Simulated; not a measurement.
Values are calculated unless marked as measured or tabulated.
All-electron atom: the plutonium ion Pu+ in [Rn] 5f6 7s1 (the NIST ground configuration).

Code: a radial shooting solver on a logarithmic mesh with Libxc functionals. Model: scalar-relativistic Kohn-Sham, r2SCAN, spin-unpolarised, spherical densities, finite nucleus; meta-GGA in the generalised Kohn-Sham scheme; Fermi nuclear charge, rms radius 5.8948 fm.

Energy parts (hartree):
total: -29552.3817
kinetic: 35024.8957
electron-nucleus: -75038.1756
Hartree: 10951.6723
exchange-correlation: -490.7741

Orbitals (lengths in bohr, moments of r in powers of bohr; <r^-3> diverges for s and p1/2; r(max) is where P^2 peaks):
orbital,occ.,eigenvalue (hartree),<r>,<r^4>,<r^-3>,r(max)
1s,2,-4495.058,0.01322,1.748e-07,-,0.007815
2s,2,-848.9783,0.05548,0.00002367,-,0.04671
2p,6,-700.3415,0.05199,0.00002202,52100,0.04015
3s,2,-216.5418,0.1431,0.0008320,-,0.1323
3p,6,-175.3494,0.1478,0.001009,12770,0.1356
3d,10,-140.5978,0.1347,0.0007831,1387,0.1111
4s,2,-56.31848,0.3092,0.01660,-,0.2944
4p,6,-42.82656,0.3336,0.02324,3396,0.3154
4d,10,-29.55301,0.3460,0.02910,338.2,0.3184
4f,14,-15.65720,0.3406,0.03250,76.11,0.2761
5s,2,-12.77696,0.6414,0.2956,-,0.6098
5p,6,-8.57591,0.7219,0.4878,812.7,0.6773
5d,10,-4.19802,0.8440,0.9943,66.86,0.7620
6s,2,-2.07021,1.425,7.439,-,1.299
6p,6,-1.08044,1.769,18.81,124.9,1.560
7s,1,-0.32006,3.845,404.8,-,3.390
5f,6,-0.29095,1.408,16.52,6.498,0.9902
6d,0,-0.24262,3.065,220.7,4.044,2.333
7p,0,-0.17672,4.986,1139,11.95,4.451

The highest occupied level is 5f at -7.917 eV. The density falls to 0.001 e/bohr^3 at r = 4.61 bohr. For comparison, the ionisation energy in NIST's Atomic Spectra Database is 11.5 eV (semi-empirical). In exact Kohn-Sham theory the highest level is minus the ionisation energy, but local and semilocal functionals leave it too shallow, through self-interaction and a potential that decays too fast; potentials with the right tail come closer. The electron density at the nucleus is 8.022e+06 e/bohr^3 (large components only).

Beside tabulated values, note that spin-unpolarised runs miss the spin-polarisation part of the exchange energy of open shells, and scalar-relativistic runs lack spin-orbit coupling.

Timing: the run behind this took 0.18 s of wall time on one thread (processor not recorded).
